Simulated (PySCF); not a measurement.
**Electron correlation in Rn²⁺ (radon, charge +2)**

[Xe] 4f14 5d10 6s2 6p4, high-spin 3P determinant. Calculation: PySCF 2.14, in aug-cc-pwCVDZ-PP with ECP60MDF (6s5p4d1f, 48 functions); a scalar-relativistic core potential. Frozen: 5s2 5p6 5d10; 6 electrons correlated.

```json
{"level": "CCSD", "correlation energy (mhartree)": "-70.90"}
{"level": "(T)", "correlation energy (mhartree)": "-0.79"}
{"level": "CCSD(T)", "correlation energy (mhartree)": "-71.69"}
```

Diagnostics: T1 = 0.0049, D1 = 0.0145, largest double amplitude 0.034.

Spin-orbit coupling is strong in this species (close to jj coupling), so the high-spin LS determinant is a model state, not a physical level.

Cost of the coupled-cluster step: of the order of 0.8 core-seconds, for 6 correlated electrons.

Spin-orbit coupling is strong in this species, so the high-spin LS determinant is a model state.
